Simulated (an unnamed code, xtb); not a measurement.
C4H9BO2S: 9 structures ranked

9 gas-phase structures of C4H9BO2S, from a drawn sample of its isomers (lower ones may exist). Each was relaxed with GFN2-xTB; where two conformers were screened, the lower at r2SCAN-D4/def2-SVP is listed:

A. `CSB1OCCCO1`, a singlet
B. `CO[C@@H]1COB(C)S1`, a singlet
C. `COB(O)SC1CC1`, a singlet
D. `CSB(O)OC1CC1`, a singlet
E. `SCC[C@@H]1COBO1`, a singlet
F. `CCB1OCOCS1`, a singlet
G. `OB(O)[C@@H]1CCSC1`, a singlet
H. `OB(O)C[C@@H]1CCS1`, a singlet
I. `CS[C@@H]1CCOBO1`, a singlet

Problem. Which do you expect lowest at r2SCAN-D4/def2-SVP, and how would the others follow?

Solution. Calculated order at r2SCAN-D4/def2-SVP: G (0.0), A (0.0), H (14.6), D (19.2), C (19.7), I (23.0), E (24.0), B (30.5), F (31.0) kcal/mol. Less than 1 kcal/mol parts G and A; D and C; B and F, so the order within those pairs means little.

Energies above the lowest of each column, in kcal/mol; the last columns are at PBE0-D3(BJ)/def2-SVP geometries and were run for some of them only (a dash: not run or not comparable):

```tsv
structure	GFN2-xTB	HF/STO-3G	r2SCAN-D4/def2-SVP	PBE0-D3(BJ)/def2-SVP	CCSD(T)/def2-SVP + ΔMP2/def2-TZVPP
G	9.7	22.5	0.0	0.0	0.0
A	0.0	0.0	0.0	1.7	6.8
H	21.1	40.9	14.6	14.1	13.6
D	18.7	48.9	19.2	20.6	–
C	21.6	48.7	19.7	21.0	–
I	7.2	22.7	23.0	–	–
E	8.8	26.1	24.0	–	–
B	26.6	31.7	30.5	–	–
F	27.9	33.5	31.0	–	–
```

CCSD(T)/def2-SVP + ΔMP2/def2-TZVPP puts G lowest of those it was run on; GFN2-xTB picks A, HF/STO-3G picks A. Flexible structures stand in one conformer each, not always the lowest. Frequencies (GFN2-xTB) were run for A, G, H alone. The ΔMP2 step shifts differences by up to 4.3 kcal/mol, which makes them less sure. ΔMP2 is the change of the MP2 energy from the smaller to the larger basis.

Over these structures GFN2-xTB departs from r2SCAN-D4/def2-SVP by 6.4 kcal/mol on average once a common shift is removed. The r2SCAN-D4/def2-SVP energy: about 2.6 s on a shared host (unnamed code).

Hardware for the timed runs behind this: 4 threads of Arm Neoverse V1. The machines were shared with other jobs. The unnamed code was a development build.
